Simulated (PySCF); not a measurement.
C7H7O2 (doublet state).
Geometry (GFN2-xTB, Å), atoms numbered from 1 in this order:
```xyz
16
C7H7O2 angstrom
C      0.4907    2.5644    0.7772
C      0.1867    1.2876    0.5471
C     -0.7223    0.2587    0.3683
C     -2.0194   -0.2097    0.2340
C     -2.3195   -1.4911   -0.0884
C      0.7143   -0.0741    0.2448
O      1.2317   -0.3193   -1.0688
C      2.2670   -1.1215   -1.1806
O      2.8440   -1.6957   -0.3029
H     -0.2771    3.2888    0.9891
H      1.5107    2.9075    0.7638
H     -2.8149    0.5051    0.4080
H     -1.5422   -2.2155   -0.2605
H     -3.3370   -1.8231   -0.1865
H      1.2434   -0.6583    0.9933
H      2.5364   -1.1948   -2.2494
```

The hyperfine couplings belong to this conformer and change with its torsions.

Identity: `[CH2]C1=C(C=C)[C@H]1OC=O` [radical].

The calculation used PySCF, UKS B3LYP, pcH-1 on C H O, non-relativistic, mean-field spin-orbit, GIAO. Geometry: GFN2-xTB, one conformer, isolated molecule. The geometry wasn't refined by DFT: couplings that depend on bond lengths, twists or pyramidal angles can differ widely from those at the functional's own minimum. No stability test was run, so a lower SCF solution isn't excluded. ⟨S²⟩ is 0.790 where a pure state has 0.75.

Largest spin populations (Mulliken): C1 (+0.51), C3 (+0.49), C5 (+0.48) and C4 (-0.21). Three atoms exceed +0.15. The positive populations add up to 1.52 and the negative ones to -0.52, together 2S = 1. The angles at C1 add up to 360.0°, so it is planar.

Q: Test a(H) = Q·ρ(C) for the protons on planar carbons with a spin population beyond ±0.08.

A: 
| H | C | ρ(C) | a(H) (G) | a/ρ (G) |
| --- | --- | --- | --- | --- |
| H10 | C1 | +0.513 | -10.73 | -20.9 |
| H11 | C1 | +0.513 | -11.25 | -21.9 |
| H12 | C4 | -0.208 | +3.73 | -17.9 |
| H13 | C5 | +0.479 | -10.26 | -21.4 |
| H14 | C5 | +0.479 | -10.71 | -22.4 |

A least-squares line through the origin gives Q = -21.5 G with Mulliken populations. In McConnell's picture π spin on carbon polarises the C–H bond and leaves opposite spin at the proton, which makes Q negative, as found here. Where ρ is negative the coupling is positive.

Q: Leave H12 and its like out of the fit. How well does the relation then predict its coupling?

A: The other protons give Q = -21.6 G, so a = -21.6 × -0.208 ≈ 4.51 G, against the computed 3.73 G.

Couplings in gauss use g_iso = 2.0026.

The PySCF run behind this (16 atoms in its input) took 88 s (wall time) on one thread of Arm Neoverse V1, with a peak memory of 1.1 GiB. The host was shared with other jobs.
